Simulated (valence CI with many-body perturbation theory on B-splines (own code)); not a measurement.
**E1 line list for Cn⁷⁹⁺**

Method: configuration interaction combined with many-body perturbation theory (CI+MBPT): five valence electrons over a frozen Dirac-Fock core [Ar] 3d10, a basis of 11 s, 11 p, 10 d, 8 f, 5 g, 2 h functions for each j, with the one-electron correlation potential Σ1, the two-electron term Σ2, the three-electron term Σ3, Breit, model QED; selected CI, second order for the rest, scaled by the run's own slope (own B-spline code, finite nucleus).

The last digits are not significant, and no measured levels were compared; by estimate large intervals hold to a few tenths of a per cent, small ones and those within an open d or f shell to about a per cent. Among the levels kept, up to 2300 cm⁻¹ of a level comes from second order outside the variational space, and about a tenth of that is noise between levels of different J, which matters for small intervals. The start configuration was taken from a lighter ion of the sequence.

Lines 101 to 150 of 574 in falling wavelength, among levels below 2360.1 eV, chosen from the strongest by gf and those to the six lowest levels. Wavelengths and rates use the calculated energies. Electric multipoles are in the length gauge, E1 and E2 with the static RPA response of the core. Weak lines are less certain than strong ones. Lines between different terms over intervals too small for the method are left out, as are lines whose strength nearly cancels. The highest levels of a list are the least certain.

Levels are named by their leading jj configuration (3d3/2^4 stands for four electrons in 3d with j = 3/2), which in mixed levels can hold well under half, so a name can repeat and another be missing. Letters in brackets count levels of one name in rising energy.

```csv
λ vac (Å),Upper,Lower,A (s⁻¹),log gf,Branch %
53.17,(4s 4p1/2^2 4p3/2^2) J=3/2,(4s^2 4p1/2 4p3/2^2) J=5/2,1.27e+11,-0.67,0.5
52.94,(4s 4p1/2^2 4p3/2 4f7/2) J=7/2 [b],(4s^2 4p1/2 4p3/2 4f7/2) J=5/2 [a],3.63e+10,-0.91,0.2
52.77,(4s 4p1/2^2 4p3/2 4f5/2) J=5/2 [b],(4s^2 4p1/2 4p3/2 4f5/2) J=7/2 [a],7.18e+10,-0.74,0.4
52.51,(4s 4p1/2^2 4p3/2 4d5/2) J=7/2 [b],(4s^2 4p1/2 4p3/2 4d5/2) J=9/2,7.79e+10,-0.59,0.4
52.47,(4s 4p1/2^2 4p3/2 4d3/2) J=5/2 [b],(4s^2 4p1/2 4p3/2 4d3/2) J=7/2,1.19e+11,-0.53,0.4
51.99,(4s 4p1/2^2 4p3/2 4f7/2) J=9/2 [b],(4s^2 4p1/2 4p3/2 4f7/2) J=9/2 [a],3.95e+10,-0.80,0.2
51.93,(4s 4p1/2^2 4p3/2 4d3/2) J=3/2 [b],(4s^2 4p1/2 4p3/2 4d3/2) J=5/2 [a],6.64e+10,-0.97,0.5
51.23,(4s 4p1/2^2 4p3/2^2) J=3/2,(4s^2 4p1/2 4p3/2^2) J=3/2,4.29e+10,-1.17,0.2
50.34,(4s 4p1/2^2 4p3/2 4d5/2) J=7/2 [b],(4s^2 4p1/2 4p3/2 4d5/2) J=7/2 [a],3.70e+10,-0.95,0.2
46.39,(4s 4p1/2^2 4d3/2 4f7/2) J=7/2 [a],(4s 4p1/2^2 4p3/2 4f7/2) J=5/2 [b],4.13e+10,-0.97,4.8
46.25,(4s 4p1/2^2 4d3/2^2) J=3/2,(4s 4p1/2^2 4p3/2 4d3/2) J=5/2 [b],7.10e+10,-1.04,25.8
45.25,(4s 4p1/2^2 4d3/2 4f7/2) J=9/2 [a],(4s 4p1/2^2 4p3/2 4f7/2) J=7/2 [b],4.01e+10,-0.91,4.9
43.44,(4s 4p1/2^2 4d3/2^2) J=5/2,(4s 4p1/2^2 4p3/2 4d3/2) J=3/2 [b],5.86e+10,-1.00,18.1
43.07,(4s 4p1/2^2 4d3/2 4f7/2) J=9/2 [b],(4s 4p1/2^2 4p3/2 4f7/2) J=9/2 [b],5.53e+10,-0.81,6.5
43.07,(4s^2 4p1/2 4d3/2 4f7/2) J=9/2 [a],(4s^2 4p1/2 4p3/2 4f7/2) J=9/2 [b],3.12e+10,-1.06,2.8
42.85,(4s^2 4p1/2 4d3/2 4f7/2) J=9/2 [a],(4s^2 4p1/2 4p3/2 4f7/2) J=7/2 [b],3.34e+10,-1.04,3.0
41.90,(4s^2 4p1/2 4d3/2 4f7/2) J=11/2,(4s^2 4p1/2 4p3/2 4f7/2) J=9/2 [b],3.05e+10,-1.02,4.6
41.89,(4s 4p1/2^2 4d3/2 4f5/2) J=7/2 [a],(4s 4p1/2^2 4d3/2 4d5/2) J=7/2 [b],5.53e+10,-0.93,20.7
41.84,(4s 4p1/2^2 4p3/2 4d3/2) J=3/2 [a],(4s 4p1/2^2 4p3/2^2) J=5/2,8.03e+10,-1.07,6.7
41.63,(4s^2 4p1/2 4d3/2 4f7/2) J=11/2,(4s^2 4p1/2 4p3/2 4f7/2) J=11/2,6.23e+10,-0.71,9.4
41.58,(4s^2 4p1/2 4p3/2 4d3/2) J=3/2 [a],(4s^2 4p1/2 4p3/2^2) J=3/2,2.79e+10,-1.54,1.2
41.57,(4s^2 4p1/2 4p3/2 4d3/2) J=1/2 [a],(4s^2 4p1/2 4p3/2^2) J=3/2,3.27e+10,-1.77,55.9
41.49,(4s^2 4p1/2^2 4d3/2) J=3/2,(4s^2 4p1/2^2 4p3/2) J=3/2,7.81e+10,-1.09,100.0
41.15,(4s 4p1/2^2 4d3/2 4d5/2) J=7/2 [b],(4s 4p1/2^2 4p3/2 4d5/2) J=7/2 [a],6.26e+10,-0.90,1.7
41.13,(4s 4p1/2^2 4d3/2 4f7/2) J=7/2 [b],(4s 4p1/2^2 4p3/2 4f7/2) J=5/2 [a],4.26e+10,-1.06,4.7
41.06,(4s^2 4p1/2 4d3/2 4d5/2) J=9/2,(4s^2 4p1/2 4p3/2 4d5/2) J=9/2,7.90e+10,-0.70,16.4
40.93,(4s 4p1/2^2 4d3/2 4f7/2) J=9/2 [a],(4s 4p1/2^2 4p3/2 4f7/2) J=11/2,3.71e+10,-1.03,4.5
40.67,(4s^2 4p1/2 4d3/2 4f5/2) J=9/2,(4s^2 4p1/2 4d3/2 4d5/2) J=9/2,6.86e+10,-0.77,59.2
40.17,(4s 4p1/2^2 4d3/2 4f7/2) J=11/2,(4s 4p1/2^2 4p3/2 4f7/2) J=9/2 [a],3.59e+10,-0.98,4.7
39.78,(4s 4p1/2^2 4d3/2^2) J=5/2,(4s 4p1/2^2 4p3/2 4d3/2) J=5/2 [a],5.85e+10,-1.08,18.0
39.46,(4s 4p1/2^2 4d3/2 4f7/2) J=11/2,(4s 4p1/2^2 4p3/2 4f7/2) J=11/2,7.27e+10,-0.69,9.6
39.16,(4s 4p1/2^2 4d3/2 4f5/2) J=9/2,(4s 4p1/2^2 4d3/2 4d5/2) J=9/2,8.23e+10,-0.72,32.3
39.14,(4s 4p1/2^2 4d3/2 4d5/2) J=9/2,(4s 4p1/2^2 4p3/2 4d5/2) J=9/2,9.50e+10,-0.66,20.5
39.04,(4s^2 4p1/2^2 4f5/2) J=5/2,(4s^2 4p1/2^2 4d5/2) J=5/2,2.83e+10,-1.41,1.7
37.25,(4s^2 4p1/2 4p3/2 4d3/2) J=5/2 [b],(4s^2 4p1/2 4p3/2^2) J=3/2,1.34e+10,-1.78,0.0
37.17,(4s^2 4p1/2 4d3/2 4f7/2) J=9/2 [b],(4s^2 4p1/2 4p3/2 4f7/2) J=7/2 [a],5.43e+10,-0.95,0.1
36.75,(4s^2 4p1/2 4p3/2 4d3/2) J=3/2 [b],(4s^2 4p1/2 4p3/2^2) J=3/2,4.09e+09,-2.48,0.0
36.62,(4s^2 4p1/2 4p3/2 4d3/2) J=1/2 [b],(4s^2 4p1/2 4p3/2^2) J=3/2,6.23e+10,-1.60,0.1
35.28,(4s 4p1/2^2 4d3/2 4f7/2) J=11/2,(4s 4p1/2^2 4p3/2 4f5/2) J=9/2,3.78e+10,-1.07,5.0
34.43,(4s^2 4p1/2 4d3/2 4f7/2) J=9/2 [b],(4s^2 4p1/2 4d3/2 4d5/2) J=7/2 [b],1.44e+11,-0.59,0.3
34.24,(4s^2 4p1/2 4p3/2 4f7/2) J=7/2 [a],(4s^2 4p1/2 4p3/2 4d5/2) J=5/2 [b],1.66e+11,-0.63,6.5
34.13,(4s^2 4p1/2 4p3/2 4f7/2) J=5/2 [a],(4s^2 4p1/2 4p3/2 4d5/2) J=5/2 [b],1.32e+11,-0.86,14.4
34.10,(4s^2 4p1/2 4p3/2 4f7/2) J=7/2 [b],(4s^2 4p1/2 4p3/2 4d5/2) J=7/2 [b],1.36e+11,-0.72,14.2
34.08,(4s^2 4p1/2 4d5/2 4f7/2) J=7/2 [a],(4s^2 4p1/2 4d5/2^2) J=7/2,2.49e+11,-0.46,8.6
34.08,(4s^2 4p1/2 4d5/2 4f7/2) J=9/2 [a],(4s^2 4p1/2 4d5/2^2) J=9/2,2.42e+11,-0.38,9.0
34.01,(4s 4p1/2^2 4p3/2 4f7/2) J=7/2 [b],(4s 4p1/2^2 4p3/2 4d5/2) J=5/2 [b],3.76e+11,-0.28,2.1
33.96,(4s^2 4p1/2 4p3/2 4f7/2) J=9/2 [b],(4s^2 4p1/2 4p3/2 4d5/2) J=7/2 [b],3.67e+11,-0.20,46.3
33.89,(4s 4p1/2^2 4p3/2 4f7/2) J=3/2,(4s 4p1/2^2 4p3/2 4d5/2) J=1/2,4.16e+11,-0.54,44.2
33.76,(4s 4p1/2^2 4d3/2 4f7/2) J=5/2 [b],(4s 4p1/2^2 4p3/2 4f5/2) J=3/2 [a],1.42e+11,-0.84,14.5
33.75,(4s^2 4p1/2 4p3/2 4f7/2) J=7/2 [b],(4s^2 4p1/2 4p3/2 4d5/2) J=5/2 [b],2.35e+11,-0.49,24.7
```

(1) How does gf follow from A for the line at 36.75 Å?

## Answers

(1) gf = 1.4992 × (2J+1)_upper × A / σ², with σ = 2720900 cm⁻¹ and 2J+1 = 4: gf = 0.00331.

Cost: a run of the calculation behind this took 4.4 min on one thread of Arm Neoverse V2. The host was shared with other jobs, which can slow a run.
